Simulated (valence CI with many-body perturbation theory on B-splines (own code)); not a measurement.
## No⁷¹⁺ in brief

Level of theory: configuration interaction combined with many-body perturbation theory (CI+MBPT): three valence electrons over a frozen Dirac-Fock core [Ar] 3d10, a basis of 9 s, 9 p, 8 d, 6 f, 3 g, 1 h functions for each j, with the one-electron correlation potential Σ1, the two-electron term Σ2, the three-electron term Σ3, Breit, model QED; selected CI, second order for the rest, scaled by the run's own slope (own B-spline code, finite nucleus).

No measured spectrum was set against this ion. As an estimate, large intervals hold to a few tenths of a per cent, small ones and those within an open d or f shell to about a per cent.

Levels are named by their leading jj configuration (3d3/2^4 stands for four electrons in 3d with j = 3/2), which in mixed levels can hold well under half, so a name can repeat and another be missing.

Rates and lifetimes use the calculated energies. Strong lines usually hold to 10 to 20 %, long lifetimes can be off by a factor of two.

Task: What is the ground level?

Result: (4s^2 4p1/2) J=1/2, composition 100 % 4s2.4p 2P°, g = 0.649.

Task: What is the ionisation energy?

Result: 5853.9 eV; NIST lists 5850 ± 60 eV (theoretical).

Task: How well does LS coupling describe the low levels?

Result: Among the lowest 20 levels the leading LS term, summed over configurations, holds 64 % on average. For single configurations the figures are 64 % in LS and 98 % in jj coupling. Terms mix most in the J = 3/2 level at 74.16 Ry, where the leading one holds 32 %.

Task: Where does the other parity begin?

Result: At (4s 4p1/2^2) J=1/2, 13.21 Ry.

Task: What are the static dipole polarisabilities of the lowest levels?

Result: (4s^2 4p1/2) J=1/2 0.00475 bohr³, of which the core gives 0.000423.

Time and hardware: the run behind this took 35 s on one thread of Arm Neoverse V1. The host was shared, so the time is rough.
